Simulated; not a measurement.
A set of 12 reactions (substitution), with CCSD(T)/CBS values in kJ/mol:

```csv
reaction,ΔE
`CC(C)CF` + H–F → `CC(F)CF` + CH₄,32.4
`[CH3][Al]1[CH2][SnH2]1` + `[O]=[W]([OH])([OH])([Cl])[Cl]` → `C[O][W](=[O])([OH])([Cl])[Cl]` + `[CH2]1[AlH][SnH2]1`,85.2
`Cc1cccnc1` + `[CH3][Nb](=[NH])([NH2])[F]` → `C[N]=[Nb]([CH3])([NH2])[F]` + `c1ccncc1`,21.2
`C/C=C/CF` + `N[SiH2][AlH2]` → `CN[SiH2][AlH2]` + `C=CCF`,55.4
`BC(C)O[SiH3]` + `S[S][GeH3]` → `CS[S][GeH3]` + `BCO[SiH3]`,-2.0
`CC(C)COC(=O)CCCl` + `C=C(N)I` → `C=C(I)NC` + `CCCOC(=O)CCCl`,23.4
`CC1=C(F)C1C` + `C[Si](O)(O)Br` → `CO[Si](C)(O)Br` + `CC1C=C1F`,75.1
`[BH2][Al]([CH2]F)[O]C` + `N#CO` → `N#COCF` + `[BH2][AlH][O]C`,36.5
`C=C[CH2][GaH][Cl]` + `[GeH3][SeH]` → `C=C[Se][GeH3]` + `[CH3][GaH][Cl]`,4.6
`C=[CH][GaH][F]` + HBr → `C=CBr` + `[F][GaH2]`,57.5
`CCSC=O` + `[SH][In]([Cl])[Cl]` → `C[S][In]([Cl])[Cl]` + `CSC=O`,19.6
`[CH3][GeH2][Br]` + `CC(C)N` → `CNC(C)C` + `[GeH3][Br]`,74.7
```

Computed with an electronic-structure code on PBE0-D4/def2-TZVP structures; ΔE is electronic, products minus reactants. CCSD(T)/CBS adds triple-zeta CCSD(T) − MP2 to the extrapolated MP2 energy (def2 sets, frozen cores). This one scheme is used for every species. DFT in def2-TZVPP. B3LYP here is the variant with VWN-RPA as its local correlation; programs differ in this. Elements past krypton have def2 core potentials. For Br, Ga, Ge, I, In, Nb, Se, Sn, W outer-core shells are correlated without core-valence functions, which leaves a few kJ/mol of doubt a bond. Scalar relativity is left out up to krypton. One conformer a species, not always the lowest.

Give the mean, mean absolute and largest difference (level minus CCSD(T)/CBS, kJ/mol) for: PBE-D4, r2SCAN-D4, PBE0-D4, B3LYP-D4, ωB97M-V, B2PLYP, PBE, r2SCAN, PBE0, MP2/def2-TZVPP, CCSD(T)/def2-TZVPP, MP2/def2-QZVPP, HF/CBS(def2), CCSD/CBS(def2). (An estimate is asked.)

The program gave:
| level | mean | mean absolute | largest |
| --- | --- | --- | --- |
| PBE-D4 | -4.1 | 4.6 | -13.8 |
| r2SCAN-D4 | -2.9 | 4.1 | -18.3 |
| PBE0-D4 | -2.2 | 3.3 | -9.3 |
| B3LYP-D4 | -5.1 | 5.2 | -17.8 |
| ωB97M-V | -1.7 | 3.0 | -13.1 |
| B2PLYP | -3.9 | 4.0 | -15.7 |
| PBE | -4.5 | 5.7 | -19.4 |
| r2SCAN | -3.1 | 4.4 | -19.9 |
| PBE0 | -2.6 | 4.4 | -14.1 |
| MP2/def2-TZVPP | 0.5 | 3.2 | 7.0 |
| CCSD(T)/def2-TZVPP | -1.3 | 2.2 | -6.3 |
| MP2/def2-QZVPP | 1.1 | 3.1 | 8.8 |
| HF/CBS(def2) | -7.3 | 8.5 | -28.5 |
| CCSD/CBS(def2) | 0.2 | 0.7 | -2.0 |

The largest T1 diagnostic in the set is 0.021, for `C[O][W](=[O])([OH])([Cl])[Cl]` (customary mark 0.02).

CCSD(T)/CBS is a level of theory with its own doubt, and the functionals carry their triple-zeta basis error, so these figures describe this set and don't rank the functionals.

Wall times of runs on species here (2 to 23 atoms): PBE-D4/def2-TZVPP single point (48 runs), 0.2 to 27 s each on 2 to 4 threads, plus one NVIDIA H100 GPU for 6 of the runs; r2SCAN-D4/def2-TZVPP single point (48 runs), 0.5 to 28 s each on 2 to 4 threads, plus one NVIDIA H100 GPU for 6 of the runs; MP2/def2-QZVPP single point (41 runs), 3.6 to 55 s each on 2 to 4 threads, plus one NVIDIA H100 GPU for 8 of the runs; PBE0-D4/def2-TZVP vibrational analysis (38 runs), 1.2 s to 4.3 min each on 2 to 4 threads, plus one NVIDIA H100 GPU for 3 of the runs. They ran on various AMD EPYC, Arm Neoverse and Intel Xeon processors (where recorded). Some hosts and some GPUs were shared, so the times are rough. The program was a development build.
